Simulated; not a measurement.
A set of 12 reactions (ligand exchange), with CCSD(T)/CBS values in kJ/mol:

```json
{"reaction": "`O=COC[SiH2]S` + `OCO` → `OCO[SiH2]S` + `COC=O`", "ΔE": "-117.3"}
{"reaction": "`CNC(=O)[SiH2]Cl` + `N=C=O` → `O=C=N[SiH2]Cl` + `CNC=O`", "ΔE": "-99.1"}
{"reaction": "`O=COC[SiH2]S` + `C[SeH]` → `C[Se][SiH2]S` + `COC=O`", "ΔE": "-91.2"}
{"reaction": "`F[SiH2]N[SiH](F)F` + `CO[SiH](F)S` → `CO[SiH](F)S[SiH2]F` + `N[SiH](F)F`", "ΔE": "3.8"}
{"reaction": "`O/C=[C](\\[AlH2])[SiH3]` + `[CH3][Al]([F])[SH]` → `[CH3][Al]([F])[S][SiH3]` + `O/C=[CH]\\[AlH2]`", "ΔE": "-45.9"}
{"reaction": "`N[CH2][InH2]` + H₂Se → `[SeH][InH2]` + CH₃NH₂", "ΔE": "-158.7"}
{"reaction": "`[NH2][Cr]([NH2])(=[O])=[O]` + HCl → `[NH2][Cr](=[O])(=[O])[Cl]` + NH₃", "ΔE": "-65.7"}
{"reaction": "`C[SiH]([AlH2])N[SiH3]` + `CC#CS` → `CC#CS[SiH3]` + `C[SiH](N)[AlH2]`", "ΔE": "15.0"}
{"reaction": "`C[CH2][Ge][Cl]` + H–F → `[F][Ge][Cl]` + `CC`", "ΔE": "-131.5"}
{"reaction": "`CB(N)Cl` + HBr → `CB(N)Br` + HCl", "ΔE": "4.4"}
{"reaction": "`NB(S)Br` + H–F → `NB(F)Br` + H₂S", "ΔE": "-65.1"}
{"reaction": "`CB[CH2][SbH][GaH][OH]` + H₂S → `[OH][GaH][SH]` + `CB[CH2][SbH2]`", "ΔE": "9.1"}
```

Isolated molecules relaxed with PBE0-D4/def2-TZVP; ΔE leaves out vibrations. CCSD(T)/CBS adds triple-zeta CCSD(T) − MP2 to the extrapolated MP2 energy (def2 sets, frozen cores). This one scheme is used for every species. Double bonds are as drawn, so ΔE can hold a change between cis and trans. DFT in def2-TZVPP. B3LYP here is the variant with VWN-RPA as its local correlation; programs differ in this. Elements past krypton have def2 core potentials. For Br, Cr, Ga, Ge, In, Sb, Se outer-core shells are correlated without core-valence functions, which leaves a few kJ/mol of doubt a bond. Scalar relativity is left out up to krypton. Each species was taken in one conformer, which may not be the lowest. Close contacts that the SMILES don't draw, and that count in the energies: H···Al 2.00 Å in `C[SiH]([AlH2])N[SiH3]`; H···Ga 2.02 Å in `CB[CH2][SbH][GaH][OH]`.

Question: Give the mean, mean absolute and largest difference (level minus CCSD(T)/CBS, kJ/mol) for: PBE-D4, r2SCAN-D4, B3LYP-D4, ωB97X-V, ωB97M-V, B2PLYP, PBE, r2SCAN, HF/def2-TZVPP, SCS-MP2/def2-TZVPP, CCSD/def2-TZVPP, SCS-MP2/def2-QZVPP, MP2/CBS(def2), CCSD/CBS(def2). (Best estimate.)

Answer: Computed: 
```json
{"level": "PBE-D4", "mean": "1.2", "mean absolute": "5.4", "largest": "15.8"}
{"level": "r2SCAN-D4", "mean": "-3.3", "mean absolute": "4.9", "largest": "-18.8"}
{"level": "B3LYP-D4", "mean": "-3.0", "mean absolute": "4.5", "largest": "-18.0"}
{"level": "ωB97X-V", "mean": "-2.8", "mean absolute": "5.1", "largest": "-18.0"}
{"level": "ωB97M-V", "mean": "-1.9", "mean absolute": "4.5", "largest": "-15.2"}
{"level": "B2PLYP", "mean": "-5.9", "mean absolute": "7.8", "largest": "-21.4"}
{"level": "PBE", "mean": "-0.7", "mean absolute": "6.4", "largest": "-18.7"}
{"level": "r2SCAN", "mean": "-3.8", "mean absolute": "5.1", "largest": "-20.7"}
{"level": "HF/def2-TZVPP", "mean": "-14.5", "mean absolute": "18.4", "largest": "-56.8"}
{"level": "SCS-MP2/def2-TZVPP", "mean": "-5.5", "mean absolute": "7.2", "largest": "-37.5"}
{"level": "CCSD/def2-TZVPP", "mean": "-1.5", "mean absolute": "4.8", "largest": "-12.9"}
{"level": "SCS-MP2/def2-QZVPP", "mean": "-5.7", "mean absolute": "6.3", "largest": "-36.9"}
{"level": "MP2/CBS(def2)", "mean": "-4.4", "mean absolute": "7.9", "largest": "-43.1"}
{"level": "CCSD/CBS(def2)", "mean": "-1.6", "mean absolute": "2.6", "largest": "-7.8"}
```

The largest T1 diagnostic in the set is 0.035, for `[NH2][Cr]([NH2])(=[O])=[O]` (customary mark 0.02).

CCSD(T)/CBS is a level of theory with its own doubt, and the functionals carry their triple-zeta basis error, so these figures describe this set and don't rank the functionals.

Wall-clock times of runs on species here (2 to 15 atoms): PBE-D4/def2-TZVPP single point (43 runs), 0.2 to 9.5 s each on 2 to 4 threads, plus one NVIDIA H100 GPU for 5 of the runs; B3LYP-D4/def2-TZVPP single point (43 runs), 0.25 to 18 s each on 2 to 4 threads, plus one NVIDIA H100 GPU for 5 of the runs; B97M-V/def2-TZVPP single point (30 runs), 0.45 to 12 s each on 2 to 4 threads, plus one NVIDIA H100 GPU for one of the runs; CCSD(T)/def2-QZVPP single point (16 runs), 0.75 s to 4.8 min each on 2 threads, plus one NVIDIA H100 GPU for 8 of the runs; CCSD(T)/def2-TZVPP single point (43 runs), 0.25 s to 7.7 min each on 2 to 4 threads, plus one NVIDIA H100 GPU for 11 of the runs; PBE0-D4/def2-TZVP vibrational analysis (29 runs), 1.2 s to 3 min each on 2 to 4 threads, plus one NVIDIA H100 GPU for one of the runs. They ran on various AMD EPYC, Arm Neoverse and Intel Xeon processors (where recorded). Some hosts and some GPUs were shared, and the program was a development build.
